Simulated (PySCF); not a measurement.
**Radial density of Bh⁶⁷⁺ (bohrium, charge +67)**

UHF, [Kr] 4d4, high-spin 5D determinant. All numbers are calculated (PySCF 2.14, scalar relativity by spin-free X2C-1e, in an even-tempered Gaussian basis (17 s from 12 bohr⁻², ratio 2.5; 14 p from 15 bohr⁻², ratio 2.5; 8 d from 15 bohr⁻², ratio 2.5; 4 f from 64 bohr⁻², ratio 2.7; 3 g from 97 bohr⁻², ratio 2.7)).

```json
{"r (bohr)": "0.0155", "4πr²ρ (e/bohr)": "144.9", "4πr²(ρα − ρβ)": "0.1051"}
{"r (bohr)": "0.0261", "4πr²ρ (e/bohr)": "207.3", "4πr²(ρα − ρβ)": "0.9068"}
{"r (bohr)": "0.0439", "4πr²ρ (e/bohr)": "193.0", "4πr²(ρα − ρβ)": "4.7833"}
{"r (bohr)": "0.0739", "4πr²ρ (e/bohr)": "178.2", "4πr²(ρα − ρβ)": "9.2377"}
{"r (bohr)": "0.124", "4πr²ρ (e/bohr)": "156.7", "4πr²(ρα − ρβ)": "0.1291"}
{"r (bohr)": "0.209", "4πr²ρ (e/bohr)": "77.43", "4πr²(ρα − ρβ)": "18.1123"}
{"r (bohr)": "0.352", "4πr²ρ (e/bohr)": "23.67", "4πr²(ρα − ρβ)": "8.0100"}
{"r (bohr)": "0.592", "4πr²ρ (e/bohr)": "0.2119", "4πr²(ρα − ρβ)": "0.1014"}
```

Densities and radii are taken from the X2C orbitals without a picture-change correction, which distorts them close to the nucleus.

Spin-orbit coupling is strong in this species (close to jj coupling), so the high-spin LS determinant is a model state, not a physical level.
